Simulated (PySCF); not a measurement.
## CmC at PBE

Level: PBE. basis Cm ANO-RCC-VDZP, C ANO-RCC-VDZP; spin-free X2C with a Gaussian nucleus; PySCF 2.14.

```json
{
  "state": "2S+1 = 11, about 7.2 electrons in the 5f shell (Mulliken)",
  "bond length": "207.4 pm",
  "harmonic wavenumber": "678 cm⁻¹",
  "force constant": "3.10 mdyn/Å",
  "rotational constant Be": "0.3424 cm⁻¹",
  "anharmonicity ωexe": "3.14 cm⁻¹",
  "vibration–rotation constant αe": "0.00193 cm⁻¹",
  "well depth De to Cm (5f7 6d1 7s2) + C": "94.9 kcal/mol",
  "dissociation energy D0": "93.9 kcal/mol",
  "bond order (Mayer)": "2.29",
  "dipole moment (positive dipole means Cm(−)C(+))": "-4.36 D"
}
```

Spin–orbit coupling is left out, which matters for elements this heavy, above all for dissociation energies. With d or f electrons several states lie close, and the lowest PBE0 determinant need not be the measured ground state.
